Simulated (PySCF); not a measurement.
Electrostatic solvation of a mixed set.

Level: PBE0/pcSseg-1 in PySCF, non-relativistic, each on one gas-phase PBE0-D3(BJ)/def2-SVP geometry that isn't relaxed in the solvent. The solvent is an IEF-PCM continuum (cavity from Bondi-type radii × 1.2). Only the electrostatic response of the medium enters.

**Question.** Order them by E(solvent) − E(gas) in chloroform (ε = 4.711), most negative first (kcal/mol).
A. `[CH3:1][P:2]1[CH2:3][CH2:4][P:5]([NH2:6])[CH2:7][CH2:8]1` with C4–P5–N6–H 62° and -162°, C1–P2–C3–C4 74°, P2–C3–C4–P5 75°, C3–C4–P5–N6 -149°, C4–P5–C7–C8 -30°
B. tert-butylbenzene (`CC(C)(C)C1=CC=CC=C1`)
C. `[BH3-:1][P@+:2]([CH3:3])([CH2:4][CH2:5][CH3:6])[CH:7]([CH3:8])[CH3:9]` with B1–P2–C4–C5 -63°, P2–C4–C5–C6 174°, B1–P2–C7–C8 177°
D. `[NH2:1][C:2](=[O:3])[C:4]([F:5])([F:6])[F:7]` with H–N1–C2–O3 -1° and -177°

**Answer.** D (-6.0), C (-5.5), A (-5.1), B (-2.3).

| SMILES | charge | ΔE (kcal/mol) | polarisation term (kcal/mol) | HOMO shift (eV) | dipole gas (D) | dipole solvent (D) | atoms |
| --- | --- | --- | --- | --- | --- | --- | --- |
| NC(=O)C(F)(F)F | 0 | -6.0 | -6.9 | -0.03 | 3.98 | 4.72 | 9 |
| [BH3-][P@+](C)(CCC)C(C)C | 0 | -5.5 | -6.5 | -0.13 | 5.14 | 6.47 | 29 |
| CP1CCP(N)CC1 | 0 | -5.1 | -5.6 | -0.02 | 2.05 | 2.64 | 21 |
| CC(C)(C)c1ccccc1 | 0 | -2.3 | -2.5 | -0.04 | 0.43 | 0.60 | 24 |

The polarisation term is half the interaction of the solute with the induced surface charges.

Timing: 8 timed runs behind this (PBE0/pcSseg-1 NMR shielding; inputs of 9 to 29 atoms) took 10 s to 2 min of wall time each (median 75 s), on one thread of Arm Neoverse V2 (where recorded). Some hosts were shared with other jobs.
